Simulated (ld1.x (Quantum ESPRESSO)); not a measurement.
**Pa: one change to a TM potential, before and after**

ld1.x (Quantum ESPRESSO) 7.5 input, shortened:

```
&input
   title='Pa', zed=91., rel=2, dft='PBE', iswitch=3,
   config='[Rn] 5f2 6d1 7s1.5 7p0', rel_dist='average'
 /
 &inputp
   pseudotype=2, tm=.true., lloc=0,
   nlcc=.false.
 /
4
7P  2  1   0.00   0.00  3.20  3.20  0.0
6D  3  2   1.00   0.00  2.95  2.95  0.0
5F  4  3   2.00   0.00  1.75  1.75  0.0
7S  1  0   1.50   0.00  3.25  3.25  0.0
 &test
   configts(1)='5f2 6d1 7s1.5 7p0'
 /
```

Open shells are filled in proportion to 2j + 1 (rel_dist='average').

Change: wave 5f (bound): rc 1.75 bohr becomes 5f (bound): rc 1.96 bohr.

Cutoffs: the cutoffs (Ry, on a coarse ladder) from which the occupation-weighted sum of valence levels, in a spherical-Bessel basis at the reference potential, stays within 10 and 1 mRy of its value at 400 Ry; they do not see the model core or the augmentation charge, which bear on the density cutoff. Errors are all-electron minus pseudo energies relative to the spin-unpolarised reference configuration.

**Question.** Predict the effect on cutoff, ghosts and configuration errors.

**Answer.** The potential gets softer (80 Ry and 100 Ry → 70 Ry and 80 Ry); both files keep a bound ghost (p); of the 7 tests that both files solve, the error grows in 0 and shrinks in 3 by more than 15 % and 0.3 meV (median size 52.8 → 53.0 meV). A larger radius leaves more room for a smooth pseudo-wave, so fewer plane waves are needed. That the errors move this way runs against the usual rule that smaller radii transfer better.

```csv
quantity,base,changed
"cutoff, loose",80 Ry,70 Ry
"cutoff, tight",100 Ry,80 Ry
loose cutoff by channel (10 mRy a level),"d 8 Ry, f 80 Ry, s 6 Ry","d 8 Ry, f 70 Ry, s 6 Ry"
bound ghosts,"p1/2, p3/2","p1/2, p3/2"
"error for 5f2 6d1 7s2 7p0, meV [ΔE -2.68 eV]",+1.6,+1.6
"error for 5f2 6d1 7s1 7p0, meV [ΔE 3.92 eV]",+5.3,+5.3
"error for 5f2 6d1 7s0 7p0, meV [ΔE 15.74 eV]",+151,+151
"error for 5f3 6d0 7s1 7p0, meV [ΔE 4.41 eV]",-131,-110
"error for 5f1 6d2 7s2 7p0, meV [ΔE -1.84 eV]",-19,+11
"error for 5f1 6d0 7s0 7p0, meV [ΔE 64.36 eV]",-172,-146
"error for 5f2 6d1 7s0 7p2, meV [ΔE 3.55 eV]",+53,+53
s: phases at 3.56 bohr within 0.05 rad from the reference energy up to (Ry; the scan ends near 5),1.1,1.1
p1/2: phases at 3.56 bohr within 0.05 rad from the reference energy up to (Ry; the scan ends near 5),0.1,0.1
p3/2: phases at 3.56 bohr within 0.05 rad from the reference energy up to (Ry; the scan ends near 5),0.1,0.1
d3/2: phases at 3.56 bohr within 0.05 rad from the reference energy up to (Ry; the scan ends near 5),0.9,0.9
d5/2: phases at 3.56 bohr within 0.05 rad from the reference energy up to (Ry; the scan ends near 5),1.1,1.1
f5/2: phases at 3.56 bohr within 0.05 rad from the reference energy up to (Ry; the scan ends near 5),0.0,0.0
f7/2: phases at 3.56 bohr within 0.05 rad from the reference energy up to (Ry; the scan ends near 5),0.1,0.1
```

 A true bound ghost makes a file unfit for plane-wave use even where its test errors are small: the radial tests pick states by their node count and pass the ghost by.

Run times: two timed runs behind this took 2.6 s of wall time each, on one thread (processor not recorded).
